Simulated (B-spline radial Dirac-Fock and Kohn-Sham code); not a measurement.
The Am atom: differential elastic cross section for electrons at 50 eV

These are calculated numbers from a B-spline atomic structure program; the model is relativistic (Dirac) partial waves in the static field of the Dirac-Fock atom with Furness-McCarthy exchange, without polarisation or absorption potentials. Below a few hundred eV the neglected polarisation potential matters, most of all at small angles.

| θ (°) | dσ/dΩ (a₀²/sr) | Sherman function |
| --- | --- | --- |
| 0 | 173 | 0.000 |
| 1 | 172 | 0.001 |
| 2 | 170 | 0.002 |
| 3 | 166 | 0.003 |
| 5 | 154 | 0.005 |
| 7 | 138 | 0.007 |
| 10 | 110 | 0.011 |
| 15 | 65.8 | 0.022 |
| 20 | 34.4 | 0.040 |
| 25 | 16.8 | 0.066 |
| 30 | 8.27 | 0.094 |
| 40 | 2.51 | 0.085 |
| 50 | 0.821 | -0.050 |
| 60 | 0.129 | -0.153 |
| 70 | 0.164 | 0.546 |
| 80 | 0.353 | 0.295 |
| 90 | 0.314 | -0.106 |
| 100 | 0.432 | -0.545 |
| 110 | 1.04 | -0.343 |
| 120 | 1.55 | -0.207 |
| 130 | 1.13 | -0.155 |
| 140 | 0.189 | -0.180 |
| 150 | 0.401 | 0.060 |
| 160 | 2.79 | 0.005 |
| 170 | 6.09 | -0.001 |
| 180 | 7.64 | 0.000 |

The total elastic cross section is 51.5 a₀², the first transport cross section 14.2 a₀² and the second, weighted with (3/2) sin²θ, 13.0 a₀². The mean deflection is ⟨1 − cos θ⟩ = 0.275, and 13 % of the collisions scatter beyond 90°.

On this grid of angles the cross section has minima near 60°, 90°, 140°, from interference among the few low partial waves with large phase shifts.

Phase shifts modulo π (rad) for κ = −1 to −5: 0.820, 1.228, 1.224, 0.305, 0.770.
